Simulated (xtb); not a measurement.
Cl$_{2}$In (SMILES [Cl][In][Cl]), doublet, at a GFN2-xTB geometry (such geometries of metal compounds can be far from the true shape) (the spin is typed, not shown lowest).

The xtb input:
```
$ xtb mol.xyz --gfn 2 --uhf 1 --vipea --json

# file mol.xyz
3

In     0.34757531    -0.02025724     0.39100460
Cl     1.00831653     0.38636565    -1.88660393
Cl    -2.01015125    -0.32797714     0.75959066
```

Question: What does this run give for the vertical ionisation energy (with the method's empirical shift), vertical electron affinity (with the method's empirical shift)?

Answer: 
```yaml
vertical ionisation energy (with the method's empirical shift): 8.93 eV
vertical electron affinity (with the method's empirical shift): 3.02 eV
```
